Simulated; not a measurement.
The mendelevium ion Md97+, configuration [He] 2s2. Method: scalar-relativistic Kohn-Sham, SCAN, spin-polarised, spherical densities, finite nucleus; meta-GGA in the generalised Kohn-Sham scheme; Fermi nuclear charge, rms radius 5.89 fm (estimated from 0.836 A^(1/3) + 0.57 fm); computed with a radial shooting solver on a logarithmic mesh with Libxc functionals.

Radial electron density D(r) = 4 pi r^2 rho(r):

r (bohr),D(r) (e/bohr)
0.0007179,23.95
0.000863,29.93
0.001037,37.14
0.001247,45.71
0.001499,55.74
0.001802,67.20
0.002165,79.96
0.002603,93.62
0.003129,107.5
0.003791,121.3
0.004557,132.2
0.005477,139.3
0.006584,140.9
0.007914,135.8
0.009513,123.4
0.01143,105.0
0.01374,83.43
0.01652,63.00
0.01986,48.13
0.02387,41.47
0.02869,42.12
0.03449,45.55
0.04146,45.89
0.04983,39.61
0.0599,27.91
0.072,15.45
0.08654,6.450
0.104,1.932
0.125,0.3907
0.1503,0.04957

D(r) has 2 maxima, at r = 0.00633, 0.0383 bohr, and minima at 0.0254 bohr, inside which lie 2.08 electrons.

The run behind this took 0.08 s of wall time on one thread (processor not recorded).
